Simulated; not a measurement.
A geometry relaxed with CAM-B3LYP-D3(BJ)/def2-SVP, charge 0, multiplicity 1:

```xyz
17

C      2.0494    -0.5678     0.5417
F     -2.5338    -0.7146     0.9756
C     -1.6431    -1.3283     0.1851
H     -2.4380     0.9952    -0.7538
C      0.9666     1.3973    -0.3236
F     -2.1965    -1.4121    -1.0322
H      2.9511    -1.0861     0.8734
F     -1.5001    -2.5729     0.6415
H      0.9860     2.4287    -0.6792
O     -1.3782     2.6569    -1.1548
C      2.1210     0.7485     0.0965
H      0.7668    -2.2625     0.9155
C     -1.4584     1.5182    -0.7721
C     -0.2667     0.7451    -0.3042
C     -0.3315    -0.5840     0.1469
H      3.0796     1.2703     0.0766
C      0.8257    -1.2319     0.5669
```

Task: Write the SMILES of this molecule.

Result: `O=Cc1ccccc1C(F)(F)F`
